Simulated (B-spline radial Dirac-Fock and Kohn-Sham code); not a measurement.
## X-ray lines that fill the 2p3/2 vacancy in Rf⁵⁺

System: Rf⁵⁺, configuration [Rn] 5f13 (tabulated as the ground configuration, which this calculation does not bear out).

Input of the calculation (task.json; shells as n, l, electrons):

```json
{"items": [{
  "Z": 104,
  "q": 5,
  "cfg": [[1, 0, 2], [2, 0, 2], [2, 1, 6], [3, 0, 2], [3, 1, 6], [3, 2, 10], [4, 0, 2], [4, 1, 6], [4, 2, 10], [4, 3, 14], [5, 0, 2], [5, 1, 6], [5, 2, 10], [5, 3, 13], [6, 0, 2], [6, 1, 6]],
  "A": 267,
  "rrms": 5.9532,
  "do": ["binding", "quiet", "decay"],
  "holes": ["K", "L1", "L2", "L3", "M1", "M2", "M3", "M4", "M5", "N1", "N2", "N3", "N4", "N5", "N6", "N7"]
}]}
```

Launch: `python xray_run.py task.json out`

Model: one-electron (LDA, Dirac) transition rates at Dirac-Fock energies. Program: a radial B-spline solver.

```
        line  multipole  energy (eV)  rate (s⁻¹)  share (%)
  Lℓ (L3-M1)         E1      14679.1    5.18e+14       5.39
       L3-M2         E2      15140.1    6.98e+12     0.0726
       L3-M3         E2      16840.1    6.56e+12     0.0682
 Lα2 (L3-M4)         E1      17542.8    7.14e+14       7.43
 Lα1 (L3-M5)         E1      17855.4    6.26e+15       65.1
 Lβ6 (L3-N1)         E1      20602.0    1.35e+14       1.40
Lβ15 (L3-N4)         E1      21629.2    1.50e+14       1.56
 Lβ2 (L3-N5)         E1      21711.2    1.40e+15       14.6
       L3-N6         E2            –    3.03e+12     0.0315
       L3-N7         E2            –    1.64e+13      0.171
 Lβ7 (L3-O1)         E1      22325.6    3.80e+13      0.395
       L3-O4         E1      22680.9    3.35e+13      0.349
 Lβ5 (L3-O5)         E1      22699.5    3.13e+14       3.26
       L3-P1         E1      22794.6    8.30e+12     0.0864
       L3-O7         E2      22859.1    2.62e+12     0.0272
```

The listed lines hold 99.9 % of the radiative rate. A dash stands for an energy that rests on an unreliable hole state. The radiative width is 6.33 eV in the length form and 6.43 eV in the velocity form; the two differ because the transition energies are not eigenvalue differences of the potential that gave the orbitals.
